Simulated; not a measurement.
# Energy profile

The step: C₂H₈GaN ([CH3][NH][GaH][CH3]) → CH₄GaN ([CH3][N][GaH]) + CH₄; bonds formed: C2–H5; bonds broken: Ga1–C2, N3–H5 (atoms numbered as in the saddle structure below).

Ga1  (0.617, -0.258, 1.133)
C2  (1.052, 1.628, -0.032)
N3  (-0.498, -0.559, -0.187)
C4  (-1.437, -1.570, -0.575)
H5  (0.180, 0.692, -0.397)
H6  (1.475, -0.317, 2.421)
H7  (2.130, 1.463, -0.112)
H8  (0.843, 2.315, 0.793)
H9  (0.767, 2.165, -0.944)
H10  (-1.185, -1.981, -1.563)
H11  (-2.452, -1.158, -0.654)
H12  (-1.492, -2.420, 0.117)
(Å)

Electronic energies by CCSD(T) at an estimated basis limit (MP2 extrapolated from triple and quadruple zeta, plus CCSD(T) − MP2 in triple zeta), on PBE0-D4/def2-TZVP structures; C2H8GaN, closed shell; no counterpoise correction. Basis: def2-TZVPP and def2-QZVPP; cores frozen in the correlated methods. Filled d shells of the heavier atoms are correlated. The def2 sets are not built for correlating such inner shells, so the correlated values are less sure here. Extrapolation: Hartree–Fock as exp(−7.88 √X), correlation as X^−2.97.

(1) Give the profile in eV, counted from the start structure. (To be estimated.)

No T1 diagnostic of these runs exceeds 0.023. The restricted Hartree–Fock reference is unstable towards an unrestricted one at one or more of these structures. The end structure is not quite a true minimum (one mode of 72i cm⁻¹).

Answers

(1) Computed:
| point | eV |
| --- | --- |
| start structure | 0.000 |
| saddle | 3.336 |
| end structure | 2.189 |
| separated: CH4GaN (linked as [CH3][N][GaH]; Ga1, N3, C4, H6, H10, H11, H12; singlet) + CH4 (C2, H5, H7, H8, H9; singlet) | 2.231 |

For scale, one of the runs: CCSD(T)/def2-TZVPP, 253 basis functions, launched by `dft run in.yaml --threads 8 --pin off --events-out ev --progress --plain --max-ram 19148MiB`. Time: 29 s of wall clock on 8 CPU threads of an AMD EPYC 9R45; the host was shared. Peak host memory: 5.7 GiB.
